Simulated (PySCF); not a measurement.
Geometries of 2 isomers of C2H4CuN (singlet state), from PBE0-D3(BJ)/def2-SVP geometry optimisation, gas phase in PySCF. One conformer each, no zero-point energy, no frequencies.

Problem. Which isomer lies lower at this level?
A.
```xyz
8
angstrom
Cu    -0.011    0.007   -2.807
N     -0.018   -0.005   -0.928
C     -0.006   -0.004    0.228
C      0.006   -0.005    1.675
H      0.271    0.995    2.048
H      0.745   -0.731    2.044
H     -0.987   -0.278    2.059
H      0.000    0.021   -4.318
```
B.
```xyz
8
angstrom
Cu    -0.008    0.012   -2.774
C     -0.005    0.005   -0.916
N      0.001   -0.002    0.250
C      0.005   -0.007    1.656
H      0.289    0.986    2.033
H      0.724   -0.751    2.027
H     -0.997   -0.259    2.032
H     -0.009    0.017   -4.308
```

Solution. A. That is Cu(NCMe)H (`[H][Cu]<-[N]#CC`), 14.3 kcal/mol below the other.

```tsv
SMILES	atoms numbered as above	E (Eh)	relative (kcal/mol)	relative (kJ/mol)	dipole (D)
[H][Cu]<-[N]#CC	–	-1773.13540	0.0	0.0	8.88
[H][Cu]<-[C-]#[N+]C	–	-1773.11267	14.3	59.7	8.34
```

Time and hardware: two timed runs behind this (PBE0-D3(BJ)/def2-SVP geometry optimisation; inputs of 8 atoms) took 15 s of wall time each, on one thread (processor not recorded).
